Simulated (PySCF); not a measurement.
Isomers of C4H12O2Si2, from PBE0-D3(BJ)/def2-SVP geometry optimisation, gas phase in PySCF. One conformer each, no zero-point energy, no frequencies.

Problem. Which isomer lies lower at this level?
A. `[SiH3:1][O:2][C@H:3]1[CH2:4][O:5][CH2:6][CH2:7][SiH2:8]1` with Si1–O2–C3–C4 152°, O2–C3–C4–O5 -178°, C3–C4–O5–C6 -75°, C4–O5–C6–C7 73°, O5–C6–C7–Si8 -55°: A = 2909, B = 819.5, C = 678.9 MHz, dipole 1.13 D
B. `[SiH3:1][O:2][C@@H:3]1[CH2:4][SiH2:5][CH2:6][CH2:7][O:8]1` with Si1–O2–C3–C4 -174°, O2–C3–C4–Si5 -70°, C3–C4–Si5–C6 -43°, C4–Si5–C6–C7 43°, Si5–C6–C7–O8 -55°: A = 2526, B = 960.3, C = 855.1 MHz, dipole 0.38 D

Solution. B. That is `[SiH3]O[C@@H]1C[SiH2]CCO1`, 14.9 kcal/mol below the other.

```
                   SMILES                                              mapped SMILES      E (Eh)  relative (kcal/mol)  relative (kJ/mol)  dipole (D)
[SiH3]O[C@@H]1C[SiH2]CCO1  [SiH3:1][O:2][C@@H:3]1[CH2:4][SiH2:5][CH2:6][CH2:7][O:8]1  -888.11779                  0.0                0.0        0.38
 [SiH3]O[C@H]1COCC[SiH2]1   [SiH3:1][O:2][C@H:3]1[CH2:4][O:5][CH2:6][CH2:7][SiH2:8]1  -888.09404                 14.9               62.4        1.13
```

Run times: of two timed runs behind this (PBE0-D3(BJ)/def2-SVP geometry optimisation; inputs of 20 atoms), the shorter needed 4.4 min of wall time and the longer 5.3 min, on one thread of Arm Neoverse N1. The hosts were shared with other jobs.
